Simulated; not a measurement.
C₁₀H₁₂HfO₂⁻, that is HfCp2(OH)2 with one electron more. The state is a doublet with charge -1. Geometry PBE-D4/def2-SVP, that of the neutral singlet; atoms count from 1.

```xyz
25

Hf   -0.3712    0.3294   -0.1728
C     1.8311    0.3417    1.1327
C     1.1350    1.5187    1.5226
C     1.0578    2.3829    0.3882
C     1.7139    1.7399   -0.6993
C     2.1804    0.4709   -0.2486
H     2.0663   -0.5129    1.7787
H     0.7006    1.7192    2.5092
H     0.5560    3.3576    0.3620
H     1.8308    2.1374   -1.7150
H     2.7281   -0.2640   -0.8520
C    -1.9235   -1.6106   -0.8074
C    -1.8780   -1.6006    0.6152
C    -0.5502   -1.9254    1.0192
C     0.2210   -2.1615   -0.1623
C    -0.6251   -1.9617   -1.2875
H    -2.7903   -1.3662   -1.4331
H    -2.7106   -1.3692    1.2908
H    -0.1932   -2.0002    2.0542
H     1.2779   -2.4529   -0.1930
H    -0.3307   -2.0305   -2.3415
O    -1.7166    1.3966    0.8574
H    -2.6688    1.2156    0.7837
O    -0.8341    0.8667   -2.0457
H    -0.7067    1.7792   -2.3556
```

In the def2 sets Hf takes a core potential; there is no spin–orbit coupling. The highest occupied level of the charge -1 doublet lies above zero (up to 2.89 eV). By energy differences it is unbound by 1.32 eV (vertical, to the charge 0 singlet, at PBE0-D4/def2-SVP) and held by the finite basis.

(1) Estimate the Mulliken populations from the PBE0/def2-SVP orbitals of the program.

(2) Where does the spin sit?

(3) And the Mayer bond orders between bonded heavy atoms (over 0.3)?

Answers

(1) 
| atom | charge (e) | spin (α − β) | d electrons |
| --- | --- | --- | --- |
| Hf1 | 0.58 | 0.47 | 2.44 |
| C2 | -0.13 | 0.03 | – |
| C3 | -0.12 | 0.13 | – |
| C4 | -0.12 | 0.09 | – |
| C5 | -0.09 | -0.01 | – |
| C6 | -0.13 | 0.00 | – |
| H7 | 0.01 | 0.00 | – |
| H8 | 0.02 | -0.01 | – |
| H9 | 0.02 | -0.01 | – |
| H10 | 0.01 | 0.00 | – |
| H11 | 0.01 | 0.00 | – |
| C12 | -0.12 | 0.09 | – |
| C13 | -0.09 | -0.01 | – |
| C14 | -0.13 | 0.01 | – |
| C15 | -0.14 | 0.04 | – |
| C16 | -0.12 | 0.13 | – |
| H17 | 0.02 | -0.01 | – |
| H18 | 0.01 | 0.00 | – |
| H19 | 0.01 | 0.00 | – |
| H20 | 0.01 | 0.00 | – |
| H21 | 0.02 | -0.01 | – |
| O22 | -0.44 | 0.03 | – |
| H23 | 0.17 | 0.00 | – |
| O24 | -0.44 | 0.03 | – |
| H25 | 0.17 | 0.01 | – |
Mulliken values and Mayer orders depend strongly on the basis.

(2) Summed by element: Hf 0.47, C 0.50, H -0.03, O 0.06, of 1 unpaired in all. Largest on single atoms: Hf1 0.47, C16 0.13, C3 0.13.

(3) Hf1–C4 0.30 (2.56 Å); Hf1–O22 1.16 (2.00 Å); Hf1–O24 1.16 (2.00 Å); C2–C3 1.20 (1.42 Å); C2–C6 1.20 (1.43 Å); C3–C4 1.17 (1.43 Å); C4–C5 1.21 (1.42 Å); C5–C6 1.30 (1.43 Å); C12–C13 1.22 (1.42 Å); C12–C16 1.17 (1.43 Å); C13–C14 1.29 (1.43 Å); C14–C15 1.20 (1.43 Å); C15–C16 1.20 (1.42 Å).
